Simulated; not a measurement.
Isolated molecules relaxed with PBE0-D4/def2-TZVP; ΔE leaves out vibrations. CCSD(T)/CBS adds triple-zeta CCSD(T) − MP2 to the extrapolated MP2 energy (def2 sets, frozen cores). Functionals use def2-TZVPP. Elements past krypton have def2 core potentials. For Sn outer-core shells are correlated without core-valence functions, which leaves a few kJ/mol of doubt a bond. Each species was taken in one conformer, which may not be the lowest.

`N#[C][Sn]([F])([F])[C]#N` + ethanol → `CCOC#N` + `N#[C][SnH]([F])[F]`  (substitution at a C–Sn bond)

`N#[C][Sn]([F])([F])[C]#N`:

Cartesian coordinates in Å:
```
N 1.335 -1.103 2.423
C 0.819 -0.841 1.428
Sn -0.112 -0.337 -0.351
F 0.979 -0.879 -1.785
F -1.711 -1.317 -0.500
C -0.539 1.677 -0.558
N -0.770 2.800 -0.658
```

`CCO`:

```xyz
9

C    -0.018    0.477   -0.778
C     0.382   -0.392    0.394
O    -0.438   -0.194    1.528
H     0.667    0.335   -1.618
H    -0.007    1.532   -0.497
H    -1.025    0.228   -1.128
H     1.395   -0.144    0.721
H     0.389   -1.450    0.097
H    -1.345   -0.391    1.281
```

`CCOC#N`:

```xyz
10

C     0.001   -0.467   -1.027
C    -0.567   -0.434    0.364
O     0.426    0.005    1.339
C     0.820    1.215    1.204
N     1.192    2.304    1.107
H    -0.767   -0.817   -1.721
H     0.854   -1.144   -1.086
H     0.316    0.529   -1.346
H    -1.428    0.233    0.444
H    -0.847   -1.424    0.722
```

`N#[C][SnH]([F])[F]`:

Cartesian coordinates in Å:
```
N -1.908 -1.743 -0.606
C -1.080 -0.990 -0.338
Sn 0.430 0.329 0.242
F -0.298 2.064 0.027
F 1.761 0.203 -1.100
H 1.096 0.137 1.775
```

```json
{"level": "r2SCANh", "ΔE (kcal/mol)": "8.3"}
{"level": "CCSD/CBS(def2)", "ΔE (kcal/mol)": "14.5"}
```

Question: What does CCSD(T)/CBS give? (Estimate.)

Answer: The calculation gave: +14.5 kcal/mol. The listed levels differ from it by -6.2, 0.0 kcal/mol.

Question: What do rigid-rotor, harmonic-oscillator terms from PBE0-D4/def2-TZVP frequencies (298.15 K, 1 bar) make of the CCSD(T)/CBS value? (Best estimate.)

Answer: Computed: ΔZPE = -1.1 kcal/mol, ΔH = +12.8 kcal/mol, ΔS = -4 J/(mol·K), ΔG = +13.1 kcal/mol.

Largest T1 diagnostic among the species: 0.015.

In def2-TZVPP, CCSD(T) changes the Hartree–Fock value by +3.2 kcal/mol (the triples alone add +0.0 kcal/mol) and MP2 changes it by +3.8 kcal/mol. From PBE to PBE0 (25 % exact exchange), in def2-TZVPP and without D4, ΔE moves by +0.8 kcal/mol.

CCSD(T)/CBS has its own doubt, a few kJ/mol and more with outer-core shells, so smaller differences from it don't rank the levels.

Wall-clock times of runs on species here (6 to 10 atoms): PBE0-D4/def2-TZVPP single point (4 runs), 1.3 to 5.5 s each; PBE0-D4/def2-TZVP relaxation (4 runs), 11 to 37 s each; PBE0-D4/def2-TZVP vibrational analysis (4 runs), 63 s to 4 min each; CCSD(T)/def2-TZVPP single point (4 runs), 30 s to 8.4 min each. They ran on 2 to 4 threads of AMD EPYC 9R45 (where recorded). Some hosts were shared, so the times are rough. The program was a development build.
